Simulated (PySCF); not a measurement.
Species: C₅H₉NS.
Atom-mapped SMILES: `[CH3:1][CH2:2][S:3][CH2:4][CH2:5][C:6]#[N:7]` (hydrogens: H8, H9, H10 on C1; H11, H12 on C2; H13, H14 on C4; H15, H16 on C5)

The same species was optimised twice, with GFN2-xTB and with PBE0-D3(BJ)/def2-SVP (PySCF), and the same property calculations (PySCF, gas phase) were run on both structures.

```
     coordinate  GFN2-xTB  PBE0-D3(BJ)/def2-SVP  change
      C5–C6 (Å)     1.440                 1.459  +0.019
      C6≡N7 (Å)     1.143                 1.157  +0.014
      S3–C4 (Å)     1.828                 1.813  -0.015
      C2–S3 (Å)     1.826                 1.817  -0.009
      C4–C5 (Å)     1.530                 1.532  +0.002
      C1–C2 (Å)     1.517                 1.517   0.000
   C1–C2–S3 (°)     113.7                 116.0    +2.3
   C4–C5–C6 (°)     110.3                 112.0    +1.7
   S3–C4–C5 (°)     111.6                 113.3    +1.7
   C5–C6–N7 (°)     178.5                 178.1    -0.4
   C2–S3–C4 (°)     101.4                 101.7    +0.3
C1–C2–S3–C4 (°)        68                    66      -2
C2–S3–C4–C5 (°)      -102                   -98      +4
S3–C4–C5–C6 (°)       177                   180      +3
```

Rotational constants: A = 4170, B = 1033, C = 895.2 MHz (GFN2-xTB) against A = 4161, B = 1019, C = 880.9 MHz (PBE0-D3(BJ)/def2-SVP). Point groups within 0.08 Å: C1 and C1.

On the GFN2-xTB structure: isotropic polarisability (au) 84.8 [CAM-B3LYP/def2-SVPD]; HOMO (eV) -8.17 [CAM-B3LYP/def2-SVPD]; LUMO (eV) 0.85 [CAM-B3LYP/def2-SVPD]; dipole (D) 3.62 [CAM-B3LYP/def2-SVPD].

Problem. What do these properties become on the PBE0-D3(BJ)/def2-SVP structure?

Solution. 
```csv
property,level,on GFN2-xTB,on PBE0-D3(BJ)/def2-SVP,change
isotropic polarisability (au),CAM-B3LYP/def2-SVPD,84.8,85.8,+1.0
HOMO (eV),CAM-B3LYP/def2-SVPD,-8.17,-8.23,-0.06
LUMO (eV),CAM-B3LYP/def2-SVPD,0.85,0.85,0.00
dipole (D),CAM-B3LYP/def2-SVPD,3.62,3.77,+0.15
"energy, GFN2-xTB geometry as zero (kcal/mol)",CAM-B3LYP/def2-SVPD,0.0,-1.0,-1.0
```

The heavy atoms differ by 0.044 Å rms after alignment. Among bonds between heavy atoms C5–C6 changes most (+0.019 Å). Changes are differences of the printed values. Neither structure is proved a minimum here.

Shape of the structure used: `[CH3:1][CH2:2][S:3][CH2:4][CH2:5][C:6]#[N:7]`: C1–C2–S3–C4 66°, C2–S3–C4–C5 -98°, S3–C4–C5–C6 180°.

Wall time of the runs with 16 atoms in the input: TDDFT CAM-B3LYP/def2-SVPD (2 runs), 45 s each; PBE0-D3(BJ)/def2-SVP geometry optimisation, 53 s. They ran on one thread of Arm Neoverse V1 or Arm Neoverse V2. This isn't a like-for-like benchmark. The hosts were shared with other jobs.
